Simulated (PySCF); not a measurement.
## No⁸⁴⁺: ionisation energy

No⁸⁴⁺ [Ar] (1S) → No⁸⁵⁺ [Ne] 3s2 3p5 (2P), as a difference of total energies. Calculation: PySCF 2.14, in an uncontracted even-tempered set (16 s from 32 bohr⁻², ratio 2.5; 13 p from 42 bohr⁻², ratio 2.5; 4 d from 160 bohr⁻², ratio 2.7; 4 f from 250 bohr⁻², ratio 2.7); the spin-free X2C one-electron Hamiltonian (Gaussian nucleus). Correlated levels: outer shells: 1s2 frozen; virtual orbitals above 40 to 60 times the deepest correlated orbital energy dropped. The calculations carry no spin-orbit coupling.

| method | ionisation energy (eV) |
| --- | --- |
| UHF | 12919.7 |
| MP2 (outer shells) | 12921.2 |
| SCS-MP2 (outer shells) | 12921.0 |
| CCSD (outer shells) | 12921.2 |
| CCSD(T) (outer shells) | 12921.2 |

A first-order spin-orbit estimate (lowest level to lowest level, LS coupling) adds -496.2 eV.

Breit and QED terms and the two-electron picture change are absent.

For comparison: 12420 ± 200 eV (theoretical estimate listed by NIST; NIST Atomic Spectra Database, ionization energies).
